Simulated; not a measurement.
Al(NHMe2)Et3 (C8H22AlN). The state is a triplet with charge 0. Geometry PBE-D4/def2-SVP, that of the neutral singlet; atoms count from 1.

```xyz
32

Al    0.2143    0.0213   -0.1744
N    -1.2445    0.6548    1.2039
C    -1.6928    2.0356    0.9345
C    -0.8325    0.4548    2.6070
H    -2.0296    0.0155    1.0049
H    -2.0397    2.1113   -0.1129
H    -0.8354    2.7239    1.0650
H    -2.5104    2.3487    1.6200
H    -1.6345    0.7452    3.3203
H    -0.5649   -0.6065    2.7638
H     0.0648    1.0705    2.8101
C    -0.8186    0.1852   -1.8900
C    -0.1680   -0.5939   -3.0488
H    -0.9269    1.2552   -2.1847
H    -1.8643   -0.1821   -1.7507
H    -0.7302   -0.5216   -4.0068
H     0.8621   -0.2322   -3.2596
H    -0.0757   -1.6766   -2.8142
C     0.4925   -1.8768    0.4105
C    -0.7852   -2.7303    0.4730
H     1.0416   -1.9330    1.3791
H     1.1958   -2.3327   -0.3252
H    -0.6026   -3.8013    0.7162
H    -1.5022   -2.3658    1.2460
H    -1.3373   -2.7141   -0.4921
C     1.7258    1.3018    0.1331
C     3.0423    0.8224   -0.5107
H     1.8965    1.4633    1.2246
H     1.4653    2.3090   -0.2696
H     3.8941    1.5215   -0.3541
H     3.3599   -0.1642   -0.1074
H     2.9403    0.6912   -1.6108
```

At PBE0-D4/def2-TZVP a singlet of charge 0 lies 5.75 eV below the triplet at the same geometry.

Question: Estimate the Mulliken populations of the heavy atoms from the PBE0/def2-TZVP orbitals of the program.

Answer: 
```tsv
atom	charge (e)	spin (α − β)
Al1	-0.13	0.54
N2	0.04	-0.15
C3	-0.20	-0.12
C4	-0.18	-0.13
C12	0.20	0.01
C13	-0.34	-0.05
C19	-0.30	0.33
C20	0.06	-0.42
C26	-0.30	-0.02
C27	-0.39	0.00
```
Mulliken values and Mayer orders depend strongly on the basis.

Question: Where does the spin sit?

Answer: Summed by element: Al 0.54, N -0.15, C -0.39, H 2.00, of 2 unpaired in all. Largest on single atoms: Al1 0.54, H5 0.46, C20 -0.42.

Question: And the Mayer bond orders between bonded heavy atoms (over 0.3)?

Answer: Al1–N2 0.45 (2.10 Å); Al1–C19 0.75 (2.01 Å); Al1–C26 0.97 (2.00 Å); N2–C3 1.01 (1.48 Å); N2–C4 1.02 (1.48 Å); C12–C13 1.07 (1.54 Å); C19–C20 1.02 (1.54 Å); C26–C27 0.99 (1.54 Å). Values over 0.3 also appear between atoms too far apart for a bond (C12–C20 0.34 at 3.75 Å); they arise where an orbital or an unpaired electron spreads over both atoms.
